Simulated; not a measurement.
`C[O][Mo]([CH3])(=[O])=[S]`. Total charge 0; spin multiplicity 1. Mo takes the def2 core potential. The geometry is a stationary point of PBE0-D4/def2-TZVP. It is one conformer, not always the lowest.

```xyz
12

C     0.011   -1.952    1.238
O    -0.495   -0.975    0.362
Mo    0.026    0.134   -1.006
C    -0.231    2.116   -0.371
O    -0.926   -0.014   -2.373
S     2.076   -0.048   -1.482
H    -0.391   -1.763    2.236
H     1.103   -1.919    1.272
H    -0.316   -2.941    0.906
H     0.041    2.810   -1.168
H     0.392    2.305    0.506
H    -1.288    2.248   -0.120
```

(1) What is the dipole moment at r2SCAN/def2-TZVPP? (An estimate is asked.)

(2) And with PBE, B3LYP, ωB97M-V? (Estimate.)

(3) Give the Mulliken charges with r2SCAN, ωB97M-V, B3LYP in def2-TZVPP. (An estimate is asked.)

Results:

(1) Computed: 3.69 D, with components (-0.54, -0.43, 3.62) D in this frame, pointing from negative to positive charge.

(2) The calculation gave: PBE 3.58 D, B3LYP 3.62 D, ωB97M-V 3.56 D.

(3) The program gave:
| atom | r2SCAN | ωB97M-V | B3LYP |
| --- | --- | --- | --- |
| C1 | 0.04 | -0.14 | -0.09 |
| O2 | -0.49 | -0.48 | -0.50 |
| Mo3 | 1.18 | 1.07 | 1.22 |
| C4 | -0.35 | -0.48 | -0.45 |
| O5 | -0.51 | -0.49 | -0.51 |
| S6 | -0.38 | -0.30 | -0.37 |
| H7 | 0.07 | 0.13 | 0.11 |
| H8 | 0.07 | 0.12 | 0.11 |
| H9 | 0.08 | 0.13 | 0.12 |
| H10 | 0.10 | 0.15 | 0.13 |
| H11 | 0.09 | 0.14 | 0.12 |
| H12 | 0.10 | 0.14 | 0.12 |

B3LYP here is the variant with VWN-RPA as its local correlation; programs differ in this.

Wall times of runs on this molecule (12 atoms): PBE0-D4/def2-TZVPP single point, 4.8 s; B97M-V/def2-TZVPP single point, 15 s; wB97M-V/def2-TZVPP single point, 18 s; PBE0-D4/def2-TZVP relaxation, 79 s; PBE0-D4/def2-TZVP vibrational analysis, 4.2 min. They ran on 4 threads of Arm Neoverse V2. The hosts were shared, so the times are rough. The program was a development build.
